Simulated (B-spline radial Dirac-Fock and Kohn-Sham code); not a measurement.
# Cross section and asymmetry of the 5p3/2 subshell of Cf

System: the Cf atom in the configuration [Rn] 5f10 7s2. The computed 5p3/2 threshold is 263.6 eV; without correlation, outer thresholds are uncertain by 1 to 2 eV. With an open shell the threshold is an average over the terms of the final ion.

Calculated with a radial atomic solver, using Dirac-Hartree-Slater photoionisation with all multipoles and Dirac-Fock thresholds. Interchannel coupling and autoionising resonances are not included, so magnitudes near threshold are approximate.

Question: How do σ and β run from threshold to 400 eV kinetic energy?

Answer: The cross section shows no minimum in this range. Its largest value, 0.319 Mb, lies 9 eV above threshold, delayed by the centrifugal barrier of the l+1 channel. β ranges from -0.64 (at 66.9 eV) to 0.32.

```csv
kinetic energy (eV),σ (Mb),β
1.5,0.298,-0.12
1.9,0.301,-0.15
2.3,0.304,-0.18
2.9,0.308,-0.21
3.7,0.311,-0.23
4.6,0.314,-0.26
5.7,0.317,-0.29
7.2,0.318,-0.32
9.0,0.319,-0.35
11.2,0.318,-0.39
14.0,0.315,-0.43
17.5,0.311,-0.48
21.9,0.308,-0.50
27.4,0.300,-0.54
34.2,0.289,-0.59
42.8,0.275,-0.62
53.5,0.260,-0.64
66.9,0.245,-0.64
83.7,0.231,-0.62
104.7,0.216,-0.57
130.9,0.199,-0.49
163.6,0.182,-0.37
204.6,0.165,-0.22
255.8,0.147,-0.05
319.9,0.129,0.13
400.0,0.112,0.32
```
